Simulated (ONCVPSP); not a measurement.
**PBE ONCV dataset for Br (Z = 35), scalar-relativistic all-electron reference.**

ONCVPSP 4.0.1 input, shortened (lines: element, Z, core and valence counts, functional; n l f; lmax; l rc ep ncon nbas qcut; lloc lpopt rc5 dvloc0; l nproj debl; icmod fcfact rcfact), PBE, scalar-relativistic:

```
  Br 35.00    6    2        4      upf
    1    0    2.00
    2    0    2.00
    2    1    6.00
    3    0    2.00
    3    1    6.00
    3    2   10.00
    4    0    1.00
    4    1    6.00
    1
    0    1.55    0.00    5    8    5.00
    1    1.30    0.00    4    8    6.60
    4    5    1.10    0.00
    0    2    0.90
    1    2    0.30
    0    0.00    0.00
```

In the p channel the program set the typed energies aside and used -0.311, 0.250 Ha.

All-electron outer shells of the reference configuration (PBE, scalar-relativistic, ld1.x):

```json
{"shell": "3p", "level (eV)": "-175.07", "outermost node (bohr)": "0.21", "outermost maximum (bohr)": "0.48"}
{"shell": "3d", "level (eV)": "-68.27", "outermost node (bohr)": "–", "outermost maximum (bohr)": "0.43"}
{"shell": "4s", "level (eV)": "-20.93", "outermost node (bohr)": "0.67", "outermost maximum (bohr)": "1.41"}
{"shell": "4p", "level (eV)": "-8.46", "outermost node (bohr)": "0.70", "outermost maximum (bohr)": "1.66"}
```

What the tests gave:

| Property | Result |
| --- | --- |
| Cutoffs needed | 14 Ha and 109 Ha (the cutoffs (Ha) at which the residual kinetic energy of the hardest occupied pseudo-wave falls to 1 and 0.1 mHa per electron) |
| Ghost test | ghosts flagged at negative energy: p at -133.2 eV; GHOST(+) flagged for s at 42.3 eV; a true bound ghost makes a file unfit for plane-wave use |
| Largest excitation error | -24 meV (all-electron minus pseudo) for 4s2 4p3, out of 4 test configurations |

Generation and tests took about 2.1 s on one core of a shared server CPU.
